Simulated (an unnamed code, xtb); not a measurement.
# CHCl2F2Si+: which of two isomers lies lower

Structure X is `F[CH+][Si](F)(Cl)Cl`, a singlet and structure Y is `F[Si](F)(Cl)[CH+]Cl`, a singlet. Both are isolated ions in the gas phase, relaxed with B3LYP/6-31G*; the shapes shown needn't be the lowest conformers.

X (Å):

```xyz
7

C    -1.8841    1.5566   -2.0205
Cl   -1.5570    1.1123    0.8038
Cl   -4.0671   -0.4859   -0.9230
F    -0.8704    1.6133   -2.7716
F    -1.1221   -1.0501   -1.2610
Si   -2.1520    0.0578   -0.8119
H    -2.4930    2.4716   -2.0635
```

Y (Å):

```xyz
7

C     0.6952    0.1166   -0.2028
Cl    1.7152   -1.0943    0.1726
Cl   -2.3107   -0.1269   -0.2497
F    -0.7812    2.1895    0.9636
F    -0.6439   -0.0786    2.2736
Si   -0.8308    0.6186    0.8754
H     0.8950    0.5981   -1.1672
```

Q: Estimate which is lower in electronic energy at CCSD(T)/def2-SVP + ΔMP2/def2-TZVPP, and by roughly how much.

A: The CCSD(T)/def2-SVP + ΔMP2/def2-TZVPP calculation puts structure Y lower, by 22.1 kcal/mol.

How the difference moves with the method:

| level | geometry | E(Y) − E(X) (kcal/mol) | departure from the last row (kcal/mol) | job, with rough time for the two |
| --- | --- | --- | --- | --- |
| B3LYP/6-31G* | B3LYP/6-31G* | −17.4 | +4.7 | optimisation, 2.3 min |
| HF/def2-SVP | B3LYP/6-31G* | −12.0 | +10.2 | part of the CCSD(T) run |
| MP2/def2-SVP | B3LYP/6-31G* | −17.8 | +4.4 | part of the CCSD(T) run |
| CCSD(T)/def2-SVP | B3LYP/6-31G* | −17.5 | +4.6 | single point |
| CCSD(T)/def2-SVP + ΔMP2/def2-TZVPP | B3LYP/6-31G* | −22.1 |  | single point, 62 s |

As drawn, Y has 1 F–Si, 1 C–Cl in place of 1 C–F, 1 Cl–Si.

None of the levels shown reverses the order. The largest departure from CCSD(T)/def2-SVP + ΔMP2/def2-TZVPP is that of HF/def2-SVP, 10.2 kcal/mol. Levels run at GFN2-xTB geometries aren't shown. The last row adds to CCSD(T) the change of the MP2 difference between the two basis sets, here −4.6 kcal/mol, a large step that makes the value less sure.

With harmonic frequencies from B3LYP/6-31G* (ideal gas, rigid rotor, one conformer each, 298.15 K, 1 atm): on the last row, ΔE + ΔZPE = −22.3 kcal/mol. A mode under 50 cm⁻¹ makes harmonic enthalpies and free energies unreliable, so none is given.

The correlated steps freeze 18 core orbitals. Codes used: unnamed code; the last row on 1 thread of Arm Neoverse V2 on a shared host.

Cost: 12 timed runs behind this (inputs of 7 atoms), on one thread of Arm Neoverse V2. The machines were shared with other jobs. The unnamed code was a development build.
